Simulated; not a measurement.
The niobium ion Nb4+, 37 electrons, occupied as [Kr] 4d1. All-electron calculation, scalar-relativistic Kohn-Sham, Wu-Cohen GGA, spin-unpolarised, spherical densities, finite nucleus; Fermi nuclear charge, rms radius 4.324 fm. Program: a radial shooting solver on a logarithmic mesh with Libxc functionals.

Local quantities along the radius. ELF = 1/(1 + alpha^2) is the electron localisation function; alpha = (tau - tau_W)/tau_unif compares the Pauli kinetic energy density with that of the uniform gas. tau is taken from the large components.

```
   r/bohr * ELF (the largest magnitude, 1, reaches the edge; | marks zero)
 0.001227 |                                                      *
 0.001598 |                                                      *
 0.002097 |                                                      *
 0.002731 |                                                      *
 0.003556 |                                                      *
  0.00463 |                                                      *
 0.006078 |                                                      *
 0.007914 |                                                      *
  0.01031 |                                                      *
  0.01342 |                                                      *
  0.01761 |                                                     *
  0.02293 |                                                    *
  0.02986 |                                             *
   0.0392 |                             *
  0.05104 |                 *
  0.06646 |                    *
  0.08654 |                                  *
   0.1136 |                                         *
   0.1479 |                                    *
   0.1926 |                  *
   0.2508 |                  *
   0.3292 |                                    *
   0.4286 |                                          *
   0.5582 |                               *
   0.7268 |          *
    0.954 |                          *
    1.242 |                                            *
    1.617 |                                      *
    2.123 |             *
    2.765 |*
      3.6 *
    4.687 *
```

On this mesh the ELF has minima near r = 0.058, 0.22, 0.73 bohr, which separate the shells, and maxima near 0.11 (0.77), 0.43 (0.78), 1.2 (0.81).

Time and hardware: the run behind this needed 0.13 s on one thread of Arm Neoverse N1. The host was shared with other jobs, which can slow a run.
